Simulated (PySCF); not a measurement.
Spinor energies of Np(84+) (neptunium, charge +84)

Start: [He] 2s2 2p5; 2p1/2 filled at m_j = -1/2, +1/2; 2p3/2 filled at m_j = -1/2, +1/2, +3/2. Calculated with PySCF 2.14 in an uncontracted even-tempered set (16 s from 82 bohr⁻², ratio 2.4; 14 p from 110 bohr⁻², ratio 2.4; 5 d from 360 bohr⁻², ratio 2.6; 4 f from 540 bohr⁻², ratio 2.6): generalised Hartree-Fock with the X2C-1e Hamiltonian and a Gaussian nucleus; one run each with spin-orbit coupling (SO) switched off, then screened by Boettger's factors.

| spinor shell | electrons | ε, spin-free (eV) | ε, screened SO (eV) | weight of nominal j (screened SO) | rms radius, screened SO (bohr) |
| --- | --- | --- | --- | --- | --- |
| 1s1/2 | 2 | -128798.8 | -128704.7 | 1.000 | 0.0150 |
| 2s1/2 | 2 | -31196.4 | -31169.9 | 1.000 | 0.0597 |
| 2p1/2 | 2 | -27444.2 | -30542.8 | 1.000 | 0.0498 |
| 2p3/2 | 3 | -27444.2 | -26346.6 | 1.000 | 0.0589 |

| quantity | spin-free | screened SO |
| --- | --- | --- |
| E (hartree) | -17559.10299 | -17669.47754 |
| M_J | 3/2 | 3/2 |
| ⟨J²⟩ | 3.750 | 3.750 |
| ⟨L²⟩ | 2.000 | 2.076 |
| ⟨S²⟩ | 0.750 | 0.826 |

Each row is a mean over spinors that exchange with the open shell spreads.

Breit and QED terms are absent; they matter most for the inner s and p1/2 levels.

Densities and radii are taken from the X2C orbitals without a picture-change correction, which distorts them close to the nucleus.

Without spin-orbit coupling the j labels of p, d and f shells carry no meaning; the spin-free column gives the mean over the occupied spinors of each nl shell.

Of two timed runs behind this, the shorter needed 2.7 s of wall time and the longer 2.8 s, on one thread of Intel Xeon Platinum 8488C. The hosts were shared with other jobs, which can slow a run. Work shared with other runs, such as the integrals, isn't counted.
